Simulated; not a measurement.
A set of 12 reactions (isomerisation), with CCSD(T)/CBS values in kJ/mol:

```
                                        reaction      ΔE
                   `CBC[SiH2]S` → `BC(C)[SiH2]S`    65.6
      `N=C=C[SiH2][SiH3]` → `C1=N[SiH2]C[SiH2]1`  -160.3
        `N[SiH2]N1C[SiH2]1` → `C=N[SiH2]N[SiH3]`   -35.7
            `O[Si]1(Cl)NCS1` → `N[Si](S)(Cl)C=O`   136.4
                `COC1O[SiH2]1` → `CC(=O)O[SiH3]`  -236.1
                             `CC(O)CN` → `COCCN`    70.8
                     `FCOC(F)CF` → `COC(F)C(F)F`     4.9
    `N=C=C[SiH2][SiH3]` → `[SiH3]/N=C1\C[SiH2]1`    57.6
     `[AlH2][SiH]1CBC1` → `B/C=[CH]/[AlH][SiH3]`    88.0
            `FC[Si]1(F)CC1` → `F/C=C(\[SiH3])CF`   167.7
                        `C=C/N=C/S` → `CC1N=C1S`    62.2
`F[Si@H]1C[Si@@H]1[SeH]` → `FC[SiH]1[SiH2][Se]1`    92.6
```

Calculated with an electronic-structure code (gas phase, PBE0-D4/def2-TZVP geometries, no zero-point term in ΔE). CCSD(T)/CBS adds triple-zeta CCSD(T) − MP2 to the extrapolated MP2 energy (def2 sets, frozen cores). Double bonds are as drawn, so ΔE can hold a change between cis and trans. DFT in def2-TZVPP. B3LYP here is the variant with VWN-RPA as its local correlation; programs differ in this. For Se outer-core shells are correlated without core-valence functions, which leaves a few kJ/mol of doubt a bond. Scalar relativity is left out up to krypton. Each species was taken in one conformer, which may not be the lowest.

Problem. Give the mean, mean absolute and largest difference (level minus CCSD(T)/CBS, kJ/mol) for: PBE0-D4, ωB97X-V, ωB97M-V, B2PLYP, r2SCAN, PBE0, B3LYP, HF/def2-TZVPP, SCS-MP2/def2-TZVPP, CCSD/def2-TZVPP, CCSD(T)/def2-TZVPP, MP2/def2-QZVPP, MP2/CBS(def2), CCSD/CBS(def2). (Estimate.)

Solution. The program gave:
| level | mean | mean absolute | largest |
| --- | --- | --- | --- |
| PBE0-D4 | 4.2 | 7.8 | 22.3 |
| ωB97X-V | -1.4 | 4.0 | -13.9 |
| ωB97M-V | 0.0 | 2.5 | 7.4 |
| B2PLYP | -1.1 | 7.0 | 19.0 |
| r2SCAN | 4.4 | 6.7 | 24.3 |
| PBE0 | 4.6 | 8.0 | 19.7 |
| B3LYP | -1.1 | 12.5 | 34.1 |
| HF/def2-TZVPP | -11.2 | 21.8 | -56.7 |
| SCS-MP2/def2-TZVPP | -3.5 | 4.0 | -10.7 |
| CCSD/def2-TZVPP | -2.5 | 4.2 | -9.6 |
| CCSD(T)/def2-TZVPP | -2.2 | 3.5 | -7.6 |
| MP2/def2-QZVPP | 2.6 | 7.7 | 14.8 |
| MP2/CBS(def2) | 3.4 | 8.4 | 16.9 |
| CCSD/CBS(def2) | -0.3 | 1.6 | -5.2 |

The largest T1 diagnostic in the set is 0.015, for `N=C=C[SiH2][SiH3]` (customary mark 0.02).

CCSD(T)/CBS is a level of theory with its own doubt, and the functionals carry their triple-zeta basis error, so these figures describe this set and don't rank the functionals.

Wall-clock times of runs on species here (10 to 14 atoms): PBE0-D4/def2-TZVPP single point (23 runs), 1.4 to 7.5 s each; wB97X-V/def2-TZVPP single point (23 runs), 3.4 to 18 s each; wB97M-V/def2-TZVPP single point (23 runs), 4.8 to 26 s each; MP2/def2-QZVPP single point (23 runs), 11 to 54 s each; PBE0-D4/def2-TZVP vibrational analysis (16 runs), 79 s to 5.1 min each; CCSD(T)/def2-TZVPP single point (23 runs), 46 s to 17 min each. They ran on 4 to 8 threads of various AMD EPYC, Arm Neoverse and Intel Xeon processors (where recorded). Some hosts were shared with other jobs. The program was a development build.
